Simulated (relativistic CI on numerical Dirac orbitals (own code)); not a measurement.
Level scheme of Ts¹²⁺

Method of calculation: Dirac-Coulomb-Breit CI, orbitals from a KLI potential per configuration, model QED (radiative potential, 1s self-energy scaled to tabulated hydrogen-like ionisation energies up to Z = 110 and extrapolated), unscaled Slater integrals (own radial code, finite nucleus).

Configurations in the expansion (outside the closed core [Xe] 4f14 5d10 6s2): 5f¹⁴6p⁶6d⁵, 5f¹⁴6p⁶6d⁴7s, 5f¹⁴6p⁶6d⁴6f, 5f¹⁴6p⁵6d⁶, 5f¹⁴6p⁶6d⁴7p, 5f¹⁴6p⁶6d³7s7p, 5f¹⁴6p⁶6d³6f7s, 5f¹⁴6p⁶6d⁴6g, 5f¹⁴6p⁶6d⁴5g, 5f¹⁴6p⁶6d⁴7d, 5f¹⁴6p⁶6d⁴8s, 5f¹⁴6p⁶6d³5g7p, 5f¹⁴6p⁶6d⁴8p, 5f¹⁴6p⁵6d⁵7s, 5f¹⁴6p⁶6d⁴7f, 5f¹³6p⁶6d⁶, 5f¹⁴6p⁶6d⁴9p, 5f¹⁴6p⁶6d³7s², 5f¹⁴6p⁶6d²6f7s², 5f¹⁴6p⁶6d²7s²7p, 5f¹⁴6p⁶6d²6g7s², 5f¹⁴6p⁶6d²5g7s², 5f¹⁴6p⁶6d³7p², 5f¹⁴6p⁶6d²7s7p², 5f¹⁴6p⁶6d²6f7p², 5f¹⁴6p⁶6d²7p³, 5f¹⁴6p⁶6d²6g7p², 5f¹⁴6p⁶6d²5g7p². Double excitations out of closed p, d and f shells are left out; levels of such configurations are missing from the list, as are those of other unlisted configurations, and high levels can miss mixing partners.

The lowest level is 5f¹⁴6p⁶6d⁵ ⁴P5/2, with 28 % of that term; Hund's rules for 5f¹⁴6p⁶6d⁵ give ⁶S with J = 5/2, of which the calculation keeps J, while another term leads.

```csv
No.,Configuration,Term,J,E (eV),%,Landé g,jj configuration (%)
1,5f¹⁴6p⁶6d⁵,⁴P,5/2,0.0000,28,1.358,6d5/2 (92)
2,5f¹⁴6p⁶6d⁵,⁶S,5/2,5.5071,38,1.337,6d3/2^3 6d5/2^2 (88)
3,5f¹⁴6p⁶6d⁵,⁴G,7/2,7.4420,34,1.169,6d3/2^3 6d5/2^2 (98)
4,5f¹⁴6p⁶6d⁵,⁴D,3/2,7.6004,41,1.199,6d3/2^3 6d5/2^2 (97)
5,5f¹⁴6p⁶6d⁵,²H,11/2,7.9418,41,1.120,6d3/2^3 6d5/2^2 (98)
6,5f¹⁴6p⁶6d⁵,⁴G,9/2,8.5051,33,1.146,6d3/2^3 6d5/2^2 (95)
7,5f¹⁴6p⁶6d⁵,⁴D,5/2,8.7827,32,1.148,6d3/2^3 6d5/2^2 (91)
8,5f¹⁴6p⁶6d⁵,⁴P,1/2,9.0577,44,1.803,6d3/2^3 6d5/2^2 (86)
9,5f¹⁴6p⁶6d⁵,²F,7/2,9.6954,39,1.081,6d3/2^3 6d5/2^2 (96)
10,5f¹⁴6p⁶6d⁵,²D,3/2,11.7553,58,0.796,6d3/2^3 6d5/2^2 (82)
11,5f¹⁴6p⁶6d⁵,²D,5/2,12.8941,29,1.290,6d3/2^2 6d5/2^3 (86)
12,5f¹⁴6p⁶6d⁵,⁴D,7/2,14.1359,52,1.219,6d3/2^2 6d5/2^3 (98)
13,5f¹⁴6p⁶6d⁵,²I,11/2,14.5184,51,1.090,6d3/2^2 6d5/2^3 (98)
14,5f¹⁴6p⁶6d⁵,⁴G,9/2,14.6837,58,1.150,6d3/2^2 6d5/2^3 (95)
15,5f¹⁴6p⁶6d⁵,⁴D,1/2,14.8910,75,0.527,6d3/2^2 6d5/2^3 (95)
16,5f¹⁴6p⁶6d⁵,⁴P,3/2,15.3883,51,1.168,6d3/2^2 6d5/2^3 (96)
17,5f¹⁴6p⁶6d⁵,²F,5/2,15.5050,43,1.008,6d3/2^2 6d5/2^3 (94)
18,5f¹⁴6p⁶6d⁵,²I,13/2,15.5079,100,1.076,6d3/2^2 6d5/2^3 (100)
19,5f¹⁴6p⁶6d⁵,²H,9/2,16.6906,52,1.111,6d3/2^2 6d5/2^3 (99)
20,5f¹⁴6p⁶6d⁵,²G,7/2,16.7366,57,1.000,6d3/2^2 6d5/2^3 (97)
21,5f¹⁴6p⁶6d⁵,⁴F,5/2,16.9989,64,1.050,6d3/2^2 6d5/2^3 (97)
22,5f¹⁴6p⁶6d⁵,²D,3/2,17.3238,87,0.856,6d3/2^2 6d5/2^3 (82)
23,5f¹⁴6p⁶6d⁵,⁴P,1/2,17.9268,40,1.805,6d3/2^2 6d5/2^3 (79)
24,5f¹⁴6p⁶6d⁵,²G,7/2,18.0932,45,1.045,6d3/2^2 6d5/2^3 (93)
25,5f¹⁴6p⁶6d⁵,²G,9/2,19.4306,75,1.109,6d3/2^2 6d5/2^3 (94)
26,5f¹⁴6p⁶6d⁴7s,⁴P,1/2,20.7172,46,2.474,6d3/2^4 7s (90)
27,5f¹⁴6p⁶6d⁵,²P,3/2,21.3698,71,1.185,6d3/2^2 6d5/2^3 (93)
28,5f¹⁴6p⁶6d⁵,²D,5/2,21.4034,29,1.290,6d3/2 6d5/2^4 (60)
29,5f¹⁴6p⁶6d⁵,²D,5/2,22.1671,45,1.126,6d3/2^2 6d5/2^3 (54)
30,5f¹⁴6p⁶6d⁵,²F,7/2,23.0337,30,1.188,6d3/2 6d5/2^4 (97)
31,5f¹⁴6p⁶6d⁵,²D,3/2,23.3147,29,0.986,6d3/2 6d5/2^4 (94)
32,5f¹⁴6p⁶6d⁵,²H,11/2,23.5877,57,1.074,6d3/2 6d5/2^4 (98)
33,5f¹⁴6p⁶6d⁵,²G,9/2,24.4516,56,1.118,6d3/2 6d5/2^4 (94)
34,5f¹⁴6p⁶6d⁵,²D,5/2,25.1041,65,1.121,6d3/2 6d5/2^4 (84)
35,5f¹⁴6p⁶6d⁵,²G,7/2,25.3967,56,1.006,6d3/2 6d5/2^4 (93)
36,5f¹⁴6p⁶6d⁴7s,⁶D,3/2,26.0864,61,1.769,6d3/2^3 6d5/2 7s (93)
37,5f¹⁴6p⁶6d⁵,²P,1/2,26.5653,55,1.201,6d3/2 6d5/2^4 (85)
38,5f¹⁴6p⁶6d⁴7s,⁶D,5/2,28.2218,52,1.456,6d3/2^3 6d5/2 7s (80)
39,5f¹⁴6p⁶6d⁴7s,²P,1/2,28.4545,35,1.210,6d3/2^3 6d5/2 7s (86)
40,5f¹⁴6p⁶6d⁴7s,⁴F,9/2,28.7842,33,1.237,6d3/2^3 6d5/2 7s (92)
41,5f¹⁴6p⁶6d⁴7s,⁴F,7/2,28.7929,25,1.218,6d3/2^3 6d5/2 7s (88)
42,5f¹⁴6p⁶6d⁵,²D,3/2,29.0324,73,0.872,6d3/2 6d5/2^4 (91)
43,5f¹⁴6p⁶6d⁴7s,⁴H,7/2,30.1516,26,1.037,6d3/2^3 6d5/2 7s (89)
44,5f¹⁴6p⁶6d⁴7s,⁴D,3/2,30.4250,35,0.963,6d3/2^3 6d5/2 7s (91)
45,5f¹⁴6p⁶6d⁴7s,⁴G,5/2,30.9685,30,0.939,6d3/2^3 6d5/2 7s (90)
46,5f¹⁴6p⁶6d⁵,²D,5/2,31.8739,43,1.152,6d5/2^5 (90)
47,5f¹⁴6p⁶6d⁴7s,⁶D,5/2,34.4156,34,1.376,6d3/2^2 6d5/2^2 7s (77)
48,5f¹⁴6p⁶6d⁴7s,⁶D,9/2,34.4278,37,1.238,6d3/2^2 6d5/2^2 7s (91)
49,5f¹⁴6p⁶6d⁴7s,⁶D,1/2,34.6174,37,2.212,6d3/2^2 6d5/2^2 7s (89)
50,5f¹⁴6p⁶6d⁴7s,⁶D,7/2,34.7535,41,1.266,6d3/2^2 6d5/2^2 7s (77)
51,5f¹⁴6p⁶6d⁴7s,⁴H,11/2,35.6679,63,1.164,6d3/2^2 6d5/2^2 7s (99)
52,5f¹⁴6p⁶6d⁴7s,⁴F,3/2,35.7345,27,1.133,6d3/2^2 6d5/2^2 7s (89)
53,5f¹⁴6p⁶6d⁴7s,⁴H,7/2,36.3058,32,1.057,6d3/2^2 6d5/2^2 7s (97)
54,5f¹⁴6p⁶6d⁴7s,⁴H,13/2,36.4488,56,1.162,6d3/2^2 6d5/2^2 7s (97)
55,5f¹⁴6p⁶6d⁴7s,⁴D,5/2,36.7540,48,1.086,6d3/2^2 6d5/2^2 7s (96)
56,5f¹⁴6p⁶6d⁴7s,⁴D,3/2,36.7978,63,1.349,6d3/2^2 6d5/2^2 7s (97)
57,5f¹⁴6p⁶6d⁴7s,⁴F,5/2,37.1543,46,1.181,6d3/2^2 6d5/2^2 7s (94)
58,5f¹⁴6p⁶6d⁴7s,²H,9/2,37.1800,34,1.068,6d3/2^2 6d5/2^2 7s (95)
59,5f¹⁴6p⁶6d⁴7p,⁴D°,1/2,37.3931,37,0.704,6d3/2^4 7p1/2 (96)
60,5f¹⁴6p⁶6d⁴7s,⁴D,1/2,37.6305,68,0.374,6d3/2^2 6d5/2^2 7s (97)
61,5f¹⁴6p⁶6d⁴7s,²F,7/2,37.6643,34,1.195,6d3/2^2 6d5/2^2 7s (94)
62,5f¹⁴6p⁶6d⁴7s,²G,9/2,37.7839,45,1.103,6d3/2^2 6d5/2^2 7s (93)
63,5f¹⁴6p⁶6d⁴7s,²I,11/2,37.8919,54,1.013,6d3/2^2 6d5/2^2 7s (99)
64,5f¹⁴6p⁶6d⁴7s,²G,7/2,38.4835,66,0.969,6d3/2^2 6d5/2^2 7s (93)
65,5f¹⁴6p⁶6d⁴7s,²P,3/2,38.7673,27,0.985,6d3/2^2 6d5/2^2 7s (82)
66,5f¹⁴6p⁶6d⁴7s,²F,5/2,38.8700,42,1.068,6d3/2^2 6d5/2^2 7s (91)
67,5f¹⁴6p⁶6d⁴7s,⁴F,3/2,39.7161,56,0.676,6d3/2^2 6d5/2^2 7s (94)
68,5f¹⁴6p⁶6d⁴7s,⁴F,9/2,39.7773,65,1.281,6d3/2^2 6d5/2^2 7s (88)
69,5f¹⁴6p⁶6d⁴7s,⁴P,5/2,39.8166,37,1.259,6d3/2^2 6d5/2^2 7s (91)
70,5f¹⁴6p⁶6d⁴7s,²F,7/2,41.5447,29,1.148,6d3/2^2 6d5/2^2 7s (82)
```

Energies count from the lowest computed level; ° marks odd parity. Filled j subshells are mostly left out of the jj labels.

The mean weight of the leading LS term, summed over parents, in these 70 levels is 47 %, and that of the leading jj configuration (from the same eigenvectors) 91 %, so jj coupling describes them better and the LS labels are nominal.

At this charge energies of transitions that change n are usually good to better than 1 %, and those within a shell (Δn = 0) to a few per cent. Terms inside the open d or f shell come out 10 to 20 % too wide with unscaled integrals. Levels and lines within the n = 5 or 6 shells can be off by up to 10 % or somewhat more, and those that change n by about 2 %, since core polarisation is missing.

LS names give the leading component of a level, which can be under half, so a name can repeat, a term be missing and a line seem to break the LS rules.

The calculation behind this took 10 s on one thread of AMD EPYC 9R45 (Zen 5). The host was shared with other jobs, which can slow a run.
